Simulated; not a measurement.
Born–Oppenheimer molecular dynamics of FGe$_{2}$H$_{5}$ (8 atoms, charge 0, multiplicity 1). It starts from a relaxed structure.

Method: RKS BLYP-D4/def2-SVP.

| Property | Result |
| --- | --- |
| ensemble | NVE (velocity Verlet) |
| time step | 0.5 fs |
| steps asked | 166 |
| starting velocities drawn for | 2000 K |
| seed | 714802 |

Frames 0.5 fs apart, positions in Å, forces in eV/Å.

Velocities at 10 fs (Å/ps):

```
Ge 2.27 -3.86 2.41
H 31.46 -9.75 16.26
H 1.27 19.23 -31.06
Ge -2.54 2.81 -1.80
H -2.53 36.37 -38.51
H 1.17 -8.75 -26.26
H 7.53 -28.27 69.74
F -1.06 3.56 -1.81
```

```xyz
8
Properties=species:S:1:pos:R:3:forces:R:3 time_fs=10 energy_less_start_eV=0.747 T=1040
Ge 0.062 -0.020 0.085 0.75 2.43 -0.22
H -0.048 -0.288 1.650 0.15 -0.25 -0.58
H 1.510 0.400 -0.604 -0.80 -0.50 0.91
Ge -1.187 2.020 -0.816 -0.41 0.21 -1.59
H -2.758 2.215 -1.354 1.09 -0.32 0.96
H -0.577 3.353 -0.297 -0.25 0.07 0.52
H -0.512 2.151 -2.265 -0.07 -0.39 0.36
F -0.485 -1.291 -0.944 -0.45 -1.25 -0.35
8
Properties=species:S:1:pos:R:3:forces:R:3 time_fs=10.5 energy_less_start_eV=0.789 T=986
Ge 0.063 -0.022 0.086 0.78 2.49 -0.18
H -0.032 -0.293 1.657 0.15 -0.24 -0.65
H 1.510 0.409 -0.618 -0.84 -0.53 0.95
Ge -1.188 2.022 -0.816 -0.64 0.09 -1.29
H -2.758 2.232 -1.372 1.12 -0.34 0.99
H -0.576 3.349 -0.309 -0.20 0.19 0.59
H -0.509 2.136 -2.230 0.09 -0.38 -0.04
F -0.486 -1.289 -0.945 -0.46 -1.28 -0.36
8
Properties=species:S:1:pos:R:3:forces:R:3 time_fs=11 energy_less_start_eV=0.835 T=926
Ge 0.064 -0.024 0.087 0.79 2.53 -0.15
H -0.016 -0.299 1.663 0.14 -0.24 -0.71
H 1.508 0.417 -0.630 -0.86 -0.54 0.97
Ge -1.190 2.023 -0.817 -0.86 -0.02 -0.94
H -2.755 2.249 -1.387 1.13 -0.37 1.01
H -0.577 3.345 -0.321 -0.16 0.30 0.65
H -0.505 2.121 -2.195 0.28 -0.36 -0.48
F -0.486 -1.287 -0.946 -0.46 -1.29 -0.37
8
Properties=species:S:1:pos:R:3:forces:R:3 time_fs=11.5 energy_less_start_eV=0.884 T=863
Ge 0.065 -0.026 0.089 0.79 2.56 -0.12
H 0.001 -0.305 1.667 0.13 -0.23 -0.74
H 1.503 0.424 -0.640 -0.86 -0.55 0.99
Ge -1.191 2.025 -0.818 -1.09 -0.12 -0.53
H -2.750 2.266 -1.401 1.12 -0.40 1.02
H -0.577 3.342 -0.330 -0.12 0.39 0.71
H -0.500 2.104 -2.160 0.50 -0.35 -0.95
F -0.487 -1.286 -0.947 -0.46 -1.31 -0.37
8
Properties=species:S:1:pos:R:3:forces:R:3 time_fs=12 energy_less_start_eV=0.933 T=801
Ge 0.066 -0.027 0.090 0.76 2.59 -0.10
H 0.018 -0.312 1.670 0.11 -0.23 -0.76
H 1.497 0.429 -0.648 -0.84 -0.56 0.99
Ge -1.192 2.026 -0.819 -1.31 -0.21 -0.10
H -2.742 2.281 -1.412 1.08 -0.41 1.01
H -0.578 3.340 -0.338 -0.08 0.47 0.75
H -0.494 2.087 -2.129 0.74 -0.34 -1.43
F -0.488 -1.285 -0.948 -0.46 -1.31 -0.37
8
Properties=species:S:1:pos:R:3:forces:R:3 time_fs=12.5 energy_less_start_eV=0.975 T=748
Ge 0.068 -0.029 0.091 0.72 2.59 -0.08
H 0.035 -0.319 1.670 0.10 -0.23 -0.76
H 1.488 0.433 -0.653 -0.80 -0.55 0.98
Ge -1.194 2.027 -0.820 -1.49 -0.26 0.32
H -2.731 2.295 -1.420 1.02 -0.43 1.00
H -0.579 3.339 -0.344 -0.05 0.53 0.78
H -0.487 2.069 -2.100 0.97 -0.34 -1.86
F -0.488 -1.284 -0.949 -0.46 -1.32 -0.37
8
Properties=species:S:1:pos:R:3:forces:R:3 time_fs=13 energy_less_start_eV=1.002 T=713
Ge 0.069 -0.030 0.092 0.66 2.59 -0.07
H 0.052 -0.327 1.669 0.08 -0.23 -0.75
H 1.478 0.435 -0.656 -0.74 -0.54 0.95
Ge -1.195 2.029 -0.821 -1.60 -0.29 0.67
H -2.718 2.308 -1.426 0.93 -0.44 0.96
H -0.580 3.339 -0.348 -0.03 0.56 0.79
H -0.477 2.050 -2.076 1.16 -0.35 -2.20
F -0.489 -1.283 -0.950 -0.46 -1.31 -0.36
8
Properties=species:S:1:pos:R:3:forces:R:3 time_fs=13.5 energy_less_start_eV=1.008 T=706
Ge 0.070 -0.032 0.093 0.58 2.57 -0.07
H 0.070 -0.336 1.666 0.06 -0.23 -0.71
H 1.466 0.436 -0.656 -0.65 -0.51 0.92
Ge -1.197 2.030 -0.822 -1.62 -0.29 0.93
H -2.702 2.320 -1.430 0.82 -0.45 0.92
H -0.581 3.341 -0.351 -0.02 0.56 0.79
H -0.464 2.031 -2.058 1.29 -0.36 -2.41
F -0.490 -1.282 -0.951 -0.46 -1.30 -0.36
8
Properties=species:S:1:pos:R:3:forces:R:3 time_fs=14 energy_less_start_eV=0.989 T=730
Ge 0.071 -0.033 0.095 0.47 2.54 -0.07
H 0.088 -0.345 1.661 0.04 -0.23 -0.66
H 1.452 0.436 -0.654 -0.55 -0.48 0.86
Ge -1.198 2.032 -0.823 -1.51 -0.26 1.06
H -2.685 2.331 -1.432 0.67 -0.44 0.85
H -0.583 3.344 -0.351 -0.02 0.53 0.76
H -0.449 2.010 -2.045 1.34 -0.36 -2.46
F -0.491 -1.282 -0.953 -0.46 -1.29 -0.34
8
Properties=species:S:1:pos:R:3:forces:R:3 time_fs=14.5 energy_less_start_eV=0.946 T=784
Ge 0.073 -0.034 0.096 0.34 2.49 -0.08
H 0.105 -0.354 1.655 0.02 -0.24 -0.60
H 1.437 0.435 -0.651 -0.41 -0.44 0.79
Ge -1.200 2.033 -0.824 -1.26 -0.23 1.06
H -2.666 2.341 -1.431 0.50 -0.43 0.77
H -0.584 3.348 -0.350 -0.02 0.48 0.73
H -0.430 1.989 -2.038 1.28 -0.36 -2.35
F -0.492 -1.281 -0.954 -0.45 -1.27 -0.33
8
Properties=species:S:1:pos:R:3:forces:R:3 time_fs=15 energy_less_start_eV=0.888 T=858
Ge 0.074 -0.035 0.097 0.18 2.43 -0.08
H 0.123 -0.365 1.647 0.00 -0.25 -0.52
H 1.421 0.433 -0.645 -0.25 -0.38 0.70
Ge -1.202 2.034 -0.825 -0.87 -0.21 0.95
H -2.646 2.350 -1.429 0.29 -0.41 0.67
H -0.585 3.353 -0.346 -0.04 0.40 0.68
H -0.408 1.967 -2.037 1.13 -0.34 -2.09
F -0.493 -1.281 -0.955 -0.44 -1.24 -0.31
8
Properties=species:S:1:pos:R:3:forces:R:3 time_fs=15.5 energy_less_start_eV=0.828 T=935
Ge 0.075 -0.036 0.098 0.00 2.35 -0.09
H 0.141 -0.375 1.638 -0.02 -0.26 -0.42
H 1.405 0.430 -0.638 -0.06 -0.31 0.60
Ge -1.203 2.036 -0.826 -0.36 -0.19 0.77
H -2.625 2.358 -1.425 0.04 -0.38 0.55
H -0.587 3.359 -0.342 -0.05 0.30 0.61
H -0.383 1.944 -2.040 0.89 -0.29 -1.72
F -0.494 -1.281 -0.957 -0.43 -1.21 -0.29
```

Of the whole run (83 fs, mean temperature of the second half 976 K): The conserved energy stayed within 0.5 meV per atom of its start (net change 0.35 meV per atom), so the integration is sound. Over the second half the temperature averaged 0.49 of the 2000 K drawn at the start: a run that starts near a minimum puts about half its kinetic energy into the potential. A run of 0.083 ps of so small a system gives no equilibrium averages.

The run took 2.1 min on 4 threads of Arm Neoverse V2 (shared host), peak memory 0.15 GiB.
